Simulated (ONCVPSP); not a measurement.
**tin (Sn): ONCV pseudisation with PBE, scalar-relativistic reference atom.**

| Property | Result |
| --- | --- |
| Element | tin |
| Generator | ONCVPSP 4.0.1 |
| Type | optimised norm-conserving Vanderbilt (ONCV) |
| Functional | PBE |
| Relativity | scalar-relativistic |
| Frozen core | [Kr] 4d10 |
| Valence charge | 4 |
| Reference configuration | 5s2 5p2 |
| Partial waves | 5s: rc 1.85 bohr, ncon 4, nbas 9, qcut 3.5 1/bohr, 3 projectors, debl 2.2 Ha; 5p: rc 2.80 bohr, ncon 4, nbas 7, qcut 3.1 1/bohr, 2 projectors, debl 0.6 Ha |
| Local potential | polynomial inside 1.70 bohr (lpopt 4, dvloc0 0 Ha) |
| Core correction | none |

All-electron outer shells of the reference configuration (PBE, scalar-relativistic, ld1.x):

```json
{"shell": "4p", "level (eV)": "-89.70", "outermost node (bohr)": "0.41", "outermost maximum (bohr)": "0.79"}
{"shell": "4d", "level (eV)": "-25.84", "outermost node (bohr)": "0.39", "outermost maximum (bohr)": "0.88"}
{"shell": "5s", "level (eV)": "-10.55", "outermost node (bohr)": "0.98", "outermost maximum (bohr)": "2.01"}
{"shell": "5p", "level (eV)": "-3.69", "outermost node (bohr)": "1.09", "outermost maximum (bohr)": "2.55"}
```

Question: Does the generator finish with these settings?

Answer: No. ONCVPSP 4.0.1 stopped with "ERROR pspot: first pseudo wave function has node, program will stop": the optimised pseudo-wave of the first projector has a node, so the radial equation cannot be inverted for a potential. It happened in the s channel.

The ONCVPSP run behind this lasted 0.34 s of wall time on one thread (processor not recorded).
